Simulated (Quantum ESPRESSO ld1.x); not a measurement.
No0.1+, 101.9 electrons, occupied as [Rn] 5f14 7s(up 1, down 0.9) (fractional occupations, a model configuration). Calculated with ld1.x of Quantum ESPRESSO 7.5: scalar-relativistic Kohn-Sham, LDA (Slater exchange, VWN5 correlation), spin-polarised, spherical densities, point nucleus.

Radial electron density D(r) = 4 pi r^2 rho(r):

```
   r/bohr * D(r) (the largest magnitude, 207, reaches the edge; | marks zero)
 0.002883 |                            *
 0.003383 |                               *
  0.00397 |                                  *
 0.004659 |                                     *
 0.005467 |                                       *
 0.006416 |                                        *
 0.007529 |                                        *
 0.008836 |                                      *
  0.01037 |                                     *
  0.01217 |                                   *
  0.01428 |                                  *
  0.01676 |                                   *
  0.01966 |                                      *
  0.02308 |                                           *
  0.02708 |                                                *
  0.03178 |                                                     *
  0.03729 |                                                      *
  0.04376 |                                                   *
  0.05136 |                                               *
  0.06027 |                                           *
  0.07072 |                                            *
  0.08366 |                                                *
  0.09818 |                                                     *
   0.1152 |                                                   *
   0.1352 |                                            *
   0.1587 |                                    *
   0.1862 |                                  *
   0.2185 |                                      *
   0.2564 |                                       *
   0.3009 |                                  *
   0.3531 |                        *
   0.4144 |                *
   0.4863 |              *
   0.5707 |              *
   0.6697 |             *
   0.7859 |          *
   0.9222 |       *
    1.082 |     *
     1.27 |   *
     1.49 |  *
    1.749 | *
    2.052 |*
    2.428 |*
    2.849 *
    3.344 *
    3.924 *
    4.604 *
    5.403 *
    6.341 *
    7.441 *
    8.732 *
    10.25 *
    12.03 *
```

D(r) has 5 maxima, at r = 0.00679, 0.0361, 0.103, 0.246, 0.562 bohr, and minima at 0.0145, 0.0643, 0.179, 0.502 bohr, inside which lie 1.80, 10.71, 30.31, 63.50 electrons.

Cost: the calculation behind this needed 2.9 s of wall time on one thread (processor not recorded).
